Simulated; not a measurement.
# Molecular dynamics of BClH4N2

input.yaml

```yaml
crystal:
  periodic: [false, false, false]
  atoms:
    - { symbol: B, position_ang: [-0.087693, 0.081236, 0.053247] }
    - { symbol: "N", position_ang: [-0.019389, -0.097886, 1.443351] }
    - { symbol: H, position_ang: [-0.813236, -0.306221, 2.00583] }
    - { symbol: H, position_ang: [0.832275, -0.023581, 1.950285] }
    - { symbol: Cl, position_ang: [1.44724, 0.460954, -0.820631] }
    - { symbol: "N", position_ang: [-1.264007, -0.013594, -0.705989] }
    - { symbol: H, position_ang: [-2.15301, -0.221376, -0.310369] }
    - { symbol: H, position_ang: [-1.276278, 0.12047, -1.690725] }
basis:
  gaussian: { orbitals: "6-31G*" }
hamiltonian:
  xc: hf
md:
  timestep: 1.0
  n_steps: 500
  ensemble: nvt_nose_hoover
  temperature: 1000.0
  initial_velocities: maxwell_boltzmann
  seed: 651940
  nose_hoover: { tau: 3.0, chain_length: 1 }
```

Command:

```bash
$ dft run input.yaml --threads 1 --pin off --max-ram 2048MiB --backend cpu --events-out ev --progress --plain --runs-dir out
```

It starts from a relaxed structure.

Output, in part (step lines, the closing report, with atoms numbered from 0):

```
md step     0: t =     0.00 fs  T =  1000.0 K  F+E_penalty+E_count = -16205.13107132 eV  E_kin = 0.775560 eV  conserved = -16204.35551132 eV  (33 SCF iters)
md step     1: t =     1.00 fs  T =   801.2 K  F+E_penalty+E_count = -16204.94459959 eV  E_kin = 0.621380 eV  conserved = -16204.32670564 eV  (31 SCF iters)
md step     2: t =     2.00 fs  T =   535.3 K  F+E_penalty+E_count = -16204.69298713 eV  E_kin = 0.415195 eV  conserved = -16204.30606147 eV  (33 SCF iters)
md step     3: t =     3.00 fs  T =   587.3 K  F+E_penalty+E_count = -16204.67597543 eV  E_kin = 0.455456 eV  conserved = -16204.31227645 eV  (33 SCF iters)
md step     4: t =     4.00 fs  T =   925.1 K  F+E_penalty+E_count = -16204.82097116 eV  E_kin = 0.717468 eV  conserved = -16204.33042713 eV  (33 SCF iters)
md step     5: t =     5.00 fs  T =  1145.0 K  F+E_penalty+E_count = -16204.80742888 eV  E_kin = 0.888046 eV  conserved = -16204.34798254 eV  (33 SCF iters)
md step     6: t =     6.00 fs  T =   808.5 K  F+E_penalty+E_count = -16204.31791401 eV  E_kin = 0.627048 eV  conserved = -16204.29938227 eV  (33 SCF iters)
md step     7: t =     7.00 fs  T =   759.4 K  F+E_penalty+E_count = -16204.06215968 eV  E_kin = 0.588928 eV  conserved = -16204.24434857 eV  (33 SCF iters)
[... lines left out ...]
md step   497: t =   497.00 fs  T =  1051.2 K  F+E_penalty+E_count = -16204.71754623 eV  E_kin = 0.815271 eV  conserved = -16204.25921796 eV  (31 SCF iters)
md step   498: t =   498.00 fs  T =  1201.1 K  F+E_penalty+E_count = -16204.56267450 eV  E_kin = 0.931555 eV  conserved = -16204.24209567 eV  (32 SCF iters)
md step   499: t =   499.00 fs  T =  1353.7 K  F+E_penalty+E_count = -16204.44360267 eV  E_kin = 1.049889 eV  conserved = -16204.24843959 eV  (33 SCF iters)
md step   500: t =   500.00 fs  T =  1342.2 K  F+E_penalty+E_count = -16204.24814677 eV  E_kin = 1.040986 eV  conserved = -16204.24196301 eV  (35 SCF iters)
Total energy: -16204.24814677 eV, -595.4951357598 hartree
Atom 0 at    -0.176755     0.120385    -0.031678 Å, force     2.517133    -0.124537     2.986459 eV/Å
Atom 1 at     0.041888    -0.083600     1.403062 Å, force    -0.725055    -0.331300    -0.373717 eV/Å
Atom 2 at     0.877667    -0.101544     2.001668 Å, force    -0.876262     0.236168    -1.718640 eV/Å
Atom 3 at    -0.711479    -0.522183     1.885883 Å, force    -0.171500     0.139004     0.251140 eV/Å
Atom 4 at     1.515241     0.407337    -0.797083 Å, force    -1.479928     0.015344    -0.452086 eV/Å
Atom 5 at    -1.423461     0.094497    -0.669199 Å, force    -0.573122    -0.528864     0.086359 eV/Å
Atom 6 at    -2.322416    -0.136978    -0.095142 Å, force     2.817564     0.751927    -2.709893 eV/Å
Atom 7 at    -1.326152     0.095275    -1.706178 Å, force    -1.508829    -0.157742     1.930379 eV/Å
Dipole moment:    -0.667894    -0.285192     0.256688 e Å
```

The steps, from the saved trajectory:

```json
{"time (fs)": "0.0", "T (K)": "1000", "potential energy less start (eV)": "0.000", "conserved less start (meV/atom)": "0.00"}
{"time (fs)": "16.0", "T (K)": "441", "potential energy less start (eV)": "1.009", "conserved less start (meV/atom)": "11.66"}
{"time (fs)": "32.0", "T (K)": "1249", "potential energy less start (eV)": "0.922", "conserved less start (meV/atom)": "9.48"}
{"time (fs)": "48.0", "T (K)": "1087", "potential energy less start (eV)": "1.302", "conserved less start (meV/atom)": "17.03"}
{"time (fs)": "64.0", "T (K)": "635", "potential energy less start (eV)": "1.651", "conserved less start (meV/atom)": "21.97"}
{"time (fs)": "80.0", "T (K)": "1309", "potential energy less start (eV)": "0.473", "conserved less start (meV/atom)": "13.18"}
{"time (fs)": "96.0", "T (K)": "1851", "potential energy less start (eV)": "0.836", "conserved less start (meV/atom)": "9.93"}
{"time (fs)": "112.0", "T (K)": "805", "potential energy less start (eV)": "1.450", "conserved less start (meV/atom)": "26.01"}
{"time (fs)": "128.0", "T (K)": "1227", "potential energy less start (eV)": "0.820", "conserved less start (meV/atom)": "11.11"}
{"time (fs)": "144.0", "T (K)": "1004", "potential energy less start (eV)": "0.303", "conserved less start (meV/atom)": "12.62"}
{"time (fs)": "160.0", "T (K)": "646", "potential energy less start (eV)": "1.299", "conserved less start (meV/atom)": "19.80"}
{"time (fs)": "176.0", "T (K)": "859", "potential energy less start (eV)": "1.258", "conserved less start (meV/atom)": "18.35"}
{"time (fs)": "192.0", "T (K)": "1118", "potential energy less start (eV)": "0.540", "conserved less start (meV/atom)": "10.06"}
{"time (fs)": "208.0", "T (K)": "579", "potential energy less start (eV)": "0.701", "conserved less start (meV/atom)": "17.26"}
{"time (fs)": "224.0", "T (K)": "1485", "potential energy less start (eV)": "0.845", "conserved less start (meV/atom)": "10.80"}
{"time (fs)": "240.0", "T (K)": "1412", "potential energy less start (eV)": "0.695", "conserved less start (meV/atom)": "12.22"}
{"time (fs)": "256.0", "T (K)": "670", "potential energy less start (eV)": "0.994", "conserved less start (meV/atom)": "17.54"}
{"time (fs)": "272.0", "T (K)": "776", "potential energy less start (eV)": "1.307", "conserved less start (meV/atom)": "17.57"}
{"time (fs)": "288.0", "T (K)": "1263", "potential energy less start (eV)": "0.974", "conserved less start (meV/atom)": "14.95"}
{"time (fs)": "304.0", "T (K)": "1268", "potential energy less start (eV)": "0.595", "conserved less start (meV/atom)": "14.77"}
{"time (fs)": "320.0", "T (K)": "1548", "potential energy less start (eV)": "0.770", "conserved less start (meV/atom)": "17.20"}
{"time (fs)": "336.0", "T (K)": "2168", "potential energy less start (eV)": "1.072", "conserved less start (meV/atom)": "17.96"}
{"time (fs)": "352.0", "T (K)": "825", "potential energy less start (eV)": "0.725", "conserved less start (meV/atom)": "15.25"}
{"time (fs)": "368.0", "T (K)": "832", "potential energy less start (eV)": "1.043", "conserved less start (meV/atom)": "15.73"}
{"time (fs)": "384.0", "T (K)": "1300", "potential energy less start (eV)": "0.602", "conserved less start (meV/atom)": "10.56"}
{"time (fs)": "400.0", "T (K)": "693", "potential energy less start (eV)": "1.040", "conserved less start (meV/atom)": "17.27"}
{"time (fs)": "416.0", "T (K)": "729", "potential energy less start (eV)": "0.498", "conserved less start (meV/atom)": "12.32"}
{"time (fs)": "432.0", "T (K)": "631", "potential energy less start (eV)": "0.898", "conserved less start (meV/atom)": "13.16"}
{"time (fs)": "448.0", "T (K)": "981", "potential energy less start (eV)": "0.940", "conserved less start (meV/atom)": "13.78"}
{"time (fs)": "464.0", "T (K)": "998", "potential energy less start (eV)": "0.639", "conserved less start (meV/atom)": "14.30"}
{"time (fs)": "480.0", "T (K)": "873", "potential energy less start (eV)": "1.068", "conserved less start (meV/atom)": "14.68"}
{"time (fs)": "496.0", "T (K)": "835", "potential energy less start (eV)": "0.357", "conserved less start (meV/atom)": "11.24"}
```

The run went to its last step. The conserved energy wandered by up to 30.8 meV per atom (net 14.2 meV per atom), which is poor conservation. A run of 0.5 ps of so small a system gives no equilibrium averages.

The same pairs are bonded in the first frame and the last. Pairs count as bonded within 1.25 times the sum of covalent radii (0.12 Å more for H–H).

Last frame:

```xyz
8
Properties=species:S:1:pos:R:3
B -0.177 0.120 -0.032
N 0.042 -0.084 1.403
H 0.878 -0.102 2.002
H -0.712 -0.522 1.886
Cl 1.515 0.407 -0.797
N -1.423 0.095 -0.669
H -2.322 -0.137 -0.095
H -1.326 0.095 -1.706
```

The run took 10 min on 1 thread of Arm Neoverse V1 (shared host), peak memory 0.12 GiB.
